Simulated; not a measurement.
**Abstraction of H: SnH2(CH3)(SiH3) + MgNH2 → SnH(CH3)(SiH3) + MgH(NH2)**

Species: SnH2(CH3)(SiH3), singlet; MgNH2 `[NH2][Mg]`, doublet; SnH(CH3)(SiH3), doublet; MgH(NH2), singlet. A radical takes H: the energy is the difference in strength between the Sn–H bond broken and the Mg–H bond made.

Shapes, held fixed at every level: PBE0-D4/def2-TZVP. Programs: an electronic-structure code. The zero-point and thermal change to 298 K, harmonic and unscaled (PBE0-D4/def2-TZVP), is -4.5 kJ/mol.

| level | kind | ΔH(298 K) (kJ/mol) | less CCSD(T)/def2-TZVPP | core time (sum over the molecules) |
| --- | --- | --- | --- | --- |
| MP2/def2-TZVPP | perturbation theory | +29.4 | +7.5 | – |
| SPW92/def2-TZVPP | LDA | +29.6 | +7.7 | 16 s |
| PBE-D4/def2-TZVPP | GGA | +18.9 | -3.0 | 30 s |
| BHLYP-D4/def2-TZVPP | global hybrid | +16.5 | -5.4 | 42 s |
| PBE0-D4/def2-TZVPP | global hybrid | +22.7 | +0.8 | 40 s |
| B2PLYP/def2-TZVPP | double hybrid | +16.1 | -5.8 | 67 s |
| CCSD/def2-SVP | coupled cluster or CI | +16.7 | -5.2 | – |
| CCSD(T)/def2-TZVPP | coupled cluster or CI | +21.9 | 0.0 | 33 min |

The highest level, CCSD(T)/def2-TZVPP, gives ΔH(298 K) = +21.9 kJ/mol; the levels span +16.1 to +29.6. The column of differences is taken from that level and isn't an error. No measured value is set beside it here. Open shells run unrestricted. For atoms past krypton def2 sets carry core potentials with scalar relativity. Outer-core shells of Mg, Sn are correlated in most correlated rows, in sets that cover them unevenly. Core time is wall time times threads, on shared x86 and Arm servers, and rough.

Timing: 32 timed runs behind this (inputs of 4 to 11 atoms) took 0.4 s to 6 min of wall time each (median 2.7 s), on 2 to 4 threads (processor not recorded). Among them: PBE-D4/def2-TZVPP single point (4 runs), 0.86 to 4.2 s each; BHLYP-D4/def2-TZVPP single point (4 runs), 0.65 to 7 s each; CCSD(T)/def2-SVP single point (4 runs), 0.4 to 12 s each; PBE0-D4/def2-TZVP vibrational analysis (4 runs), 5.5 s to 2.2 min each. This isn't a like-for-like benchmark. The program was a development build.
